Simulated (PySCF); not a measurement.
BH2Cl, SMILES BCl.

Geometry: B3LYP-D3(BJ)/def2-TZVP.

The numbers are results of PySCF with B3LYP-D3(BJ)/def2-TZVP, not measurements.

Frequencies are harmonic and unscaled.

Computed harmonic wavenumbers and intensities:
```csv
mode,ν (cm⁻¹),IR (km/mol),Raman (Å⁴/amu),depolarisation,moving atoms (share of kinetic energy)
1,820,78.2,10.7,0.21,"B 60 %, Cl 27 %, H 13 %"
2,871,9.5,1.7,0.75,"H 83 %, B 15 %"
3,1004,35.0,0.1,0.75,"H 75 %, B 24 %"
4,1227,85.9,2.1,0.52,"H 86 %, B 14 %"
5,2619,95.8,134.5,0.08,H 96 %
6,2731,96.5,51.7,0.75,"H 87 %, B 13 %"
```
